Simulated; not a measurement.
Results of a calculation; reference values are marked as such.
Md3+, configuration [Rn] 5f11.5 7s0.5 (fractional occupations, a model configuration). Level of theory: Dirac Kohn-Sham, PBE, spin-unpolarised, spherical densities, finite nucleus; open shells are shared between the two j in proportion to 2j + 1; Fermi nuclear charge, rms radius 5.89 fm (estimated from 0.836 A^(1/3) + 0.57 fm) (a radial shooting solver on a logarithmic mesh with Libxc functionals).

Spin-orbit splittings of the eigenvalues, e(l+1/2) - e(l-1/2), with zeta = 2 splitting/(2l+1) and mean radii in bohr:

shell  occ.  splitting (eV)  zeta (eV)  <r> j=l-1/2  <r> j=l+1/2
2p        6            6158       4105      0.03877      0.05031
3p        6            1453      968.8       0.1188       0.1394
3d       10           277.0      110.8       0.1196       0.1255
4p        6           396.3      264.2       0.2712       0.3103
4d       10           69.94      27.98       0.3037       0.3148
4f       14           19.55      5.585       0.2970       0.3023
5p        6           103.6      69.07       0.5723       0.6538
5d       10           15.33      6.132       0.7122       0.7397
5f     11.5           2.327     0.6648        1.005        1.034
6p        6           17.12      11.41        1.334        1.580

Time and hardware: the calculation behind this took 0.22 s of wall time on one thread (processor not recorded).
